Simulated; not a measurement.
Worked example: the barrier

An elementary step of CH$_{16}$OSi$_{5}$, singlet (Si₄H₁₀ ([SiH3][SiH]([SiH3])[SiH3]) + CH₆OSi ([CH3][O][SiH3]) → Si₅H₁₂ ([SiH3][Si]([SiH3])([SiH3])[SiH3]) + CH₄O ([CH3][OH]); bonds formed: Si1–Si5, O2–H4; bonds broken: Si1–O2, H4–Si5). “Start” is the structure reached by relaxing down from the saddle towards the reactants; PBE0-D4/def2-TZVP structures. The saddle:

Si1  (0.264, 2.035, -0.563)
O2  (0.981, 0.824, -1.734)
C3  (2.273, 0.933, -2.374)
H4  (0.759, -0.018, -1.192)
Si5  (-0.525, -0.494, 0.491)
Si6  (-2.665, -1.091, -0.218)
Si7  (0.609, -2.505, 0.867)
Si8  (-0.768, 0.422, 2.620)
H9  (0.755, 3.135, -1.457)
H10  (-1.197, 2.259, -0.479)
H11  (1.026, 2.201, 0.696)
H12  (2.379, 1.963, -2.707)
H13  (2.285, 0.256, -3.225)
H14  (3.060, 0.681, -1.663)
H15  (-3.479, 0.130, -0.489)
H16  (-3.412, -1.915, 0.776)
H17  (-2.601, -1.870, -1.489)
H18  (0.782, -3.259, -0.410)
H19  (1.979, -2.235, 1.395)
H20  (-0.068, -3.418, 1.832)
H21  (0.561, 0.549, 3.284)
H22  (-1.654, -0.377, 3.514)
H23  (-1.345, 1.796, 2.524)
(Å)

Program: an electronic-structure code. Basis: def2-TZVPP and def2-QZVPP. Cores are frozen in the correlated methods.

Energies in eV:

| quantity | saddle | start |
| --- | --- | --- |
| Hartree–Fock, triple zeta (X = 3) | -42632.40408 | -42635.40247 |
| Hartree–Fock, quadruple zeta (X = 4) | -42633.76620 | -42636.77600 |
| MP2 correlation, X = 3 | -29.97925 | -29.08264 |
| MP2 correlation, X = 4 | -32.10073 | -31.18864 |
| CCSD(T) correlation, X = 3 | -34.40474 | -33.59134 |

Question: Work out the barrier at the basis limit: extrapolate Hartree–Fock as E(X) = E∞ + A exp(−7.88 √X) and the MP2 correlation as E(X) = E∞ + B X^−2.97 (the exponents that Neese and Valeev fitted for def2-TZVPP and QZVPP), then add CCSD(T) − MP2 in triple zeta.

Answer: Each step is linear, so take the differences first (saddle − start): Hartree–Fock 2.99839 (X = 3) and 3.00980 (X = 4); MP2 correlation -0.89661 and -0.91209; CCSD(T) correlation -0.81340.
Two points give E∞ = E(4) + w [E(4) − E(3)], with w = 1/(exp(7.88 (2 − √3)) − 1) = 0.1377 for Hartree–Fock and w = 1/((4/3)^2.97 − 1) = 0.7407 for the correlation.
Hartree–Fock: 3.00980 + 0.1377 × 0.01141 = 3.0114 eV.
MP2 correlation: -0.91209 + 0.7407 × (-0.01548) = -0.9236 eV.
CCSD(T) − MP2: -0.81340 − (-0.89661) = 0.0832 eV.
Sum: 3.0114 + (-0.9236) + 0.0832 = 2.1710 eV, or 50.06 kcal/mol. Plain CCSD(T) in triple zeta gives 2.1850 eV, so the larger basis shifts the result by -0.0140 eV.

No T1 diagnostic of these runs exceeds 0.014.

Labels in which every atom is bracketed show which atoms are joined, not bond orders.

For scale, one of the runs: CCSD(T)/def2-TZVPP, 496 basis functions, launched by `dft run in.yaml --threads 4 --pin off --events-out ev --progress --plain --max-ram 46080MiB --backend cuda --devices 0, --max-vram 37GiB`. Hardware: 4 CPU threads of an AMD EPYC 7R13 and a share of one NVIDIA H100, shared host. Wall time 35 s; peak host memory 1.3 GiB.
